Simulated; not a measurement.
Species: Cf. Configuration: [Rn] 5f10 7p2 (not the ground configuration).

Method: Dirac Kohn-Sham, PBE, spin-unpolarised, spherical densities, finite nucleus; open shells fill j = l - 1/2 first; Fermi nuclear charge, rms radius 5.84 fm (estimated from 0.836 A^(1/3) + 0.57 fm); computed with a radial shooting solver on a logarithmic mesh with Libxc functionals.

Energy parts (eV):
part                       energy
total                  -900028.71
kinetic                1142371.09
electron-nucleus      -2360321.94
Hartree                 332595.20
exchange-correlation    -14673.06

Orbitals (lengths in bohr, moments of r in powers of bohr; <r^-3> diverges for s and p1/2; r(max) is where P^2 peaks; r(90%) holds 90 % of the orbital's charge):
orbital  occ.  eigenvalue (eV)  r(90%)    r(max)  <r^-3>
1s1/2       2        -135108.7  0.0231  0.007213       -
2s1/2       2        -25860.30  0.0814   0.04398       -
2p1/2       2        -25027.13  0.0700   0.03075       -
2p3/2       4        -19761.32  0.0848   0.04050   44570
3s1/2       2        -6658.426   0.198    0.1246       -
3p1/2       2        -6269.819   0.190    0.1148       -
3p3/2       4        -5036.524   0.217    0.1340   11370
3d3/2       4        -4421.328   0.193    0.1025    2037
3d5/2       6        -4180.703   0.201    0.1075    1506
4s1/2       2        -1757.868   0.414    0.2764       -
4p1/2       2        -1577.615   0.414    0.2716       -
4p3/2       4        -1245.953   0.467    0.3081    3108
4d3/2       4        -959.9110   0.471    0.2949   529.7
4d5/2       6        -900.3758   0.486    0.3050   380.3
4f5/2       6        -523.5449   0.482    0.2557   97.58
4f7/2       8        -507.2300   0.489    0.2600   90.52
5s1/2       2        -401.2148   0.832    0.5649       -
5p1/2       2        -327.6303   0.866    0.5772       -
5p3/2       4        -243.4355   0.980    0.6505   784.2
5d3/2       4        -135.4304    1.10    0.6916   113.6
5d5/2       6        -122.9240    1.14    0.7148   80.05
6s1/2       2         -58.1011    1.86     1.191       -
6p1/2       2         -36.4962    2.11     1.293       -
6p3/2       4         -23.5927    2.53     1.509   111.0
5f5/2       6          -7.0868    1.91    0.8643   10.23
5f7/2       4          -5.4763    2.01    0.8829   9.088
7p1/2       2          -2.4038    7.49     4.234       -
7p3/2       0          -1.6922    8.79     5.014   6.278

The highest occupied level is 7p1/2 at -2.404 eV. The electron density at the nucleus is 1.028e+07 e/bohr^3. Summed over all electrons, <r^2> = 112.6 bohr^2, which gives a Langevin (diamagnetic) susceptibility term of -89.2 x 10^-6 cm^3/mol.

Time and hardware: the calculation behind this took 0.19 s of wall time on one thread (processor not recorded).
